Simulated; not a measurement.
BBrGeH4O: structure from calculated spectroscopic constants

These gas-phase data were calculated for one isomer of BBrGeH4O at B3LYP-D3(BJ)/def2-SVP (harmonic, unscaled wavenumbers; equilibrium rotational constants with average atomic masses):

| Property | Result |
| --- | --- |
| rotational constants | 7.765, 0.9999, 0.8962 GHz |
| all wavenumbers above 1500 cm⁻¹ | 2648, 2181, 2179, 2165 |

Candidates:

(1) `B[O][GeH2][Br]`, a singlet
(2) `[GeH3][O]BBr`, a singlet

Which candidate do the data belong to?

Candidate (2). 1 mode lies between 2350 and 2900 cm⁻¹, one for each B–H bond, while (1) has 2.

The same quantities for all candidates:

|  | rotational constants (GHz) | wavenumbers above 1500 cm⁻¹ | E above the lowest, B3LYP-D3(BJ)/def2-SVP (kcal/mol) |
| --- | --- | --- | --- |
| (1) | 4.76, 1.613, 1.225 | 2628, 2535, 2185, 2170 | 4.7 |
| (2) | 7.765, 0.9999, 0.8962 | 2648, 2181, 2179, 2165 | 0.0 |

Harmonic stretches to hydrogen usually lie a few per cent above observed fundamentals. Each candidate is one conformer. Programs: an electronic-structure code.

Run times: 4 timed runs behind this (inputs of 8 atoms) took 63 s to 5.2 min of wall time each, on 2 threads of Intel Xeon at 2.5 GHz (Skylake/Cascade Lake). The hosts were shared, so the times are rough. The program was a development build.
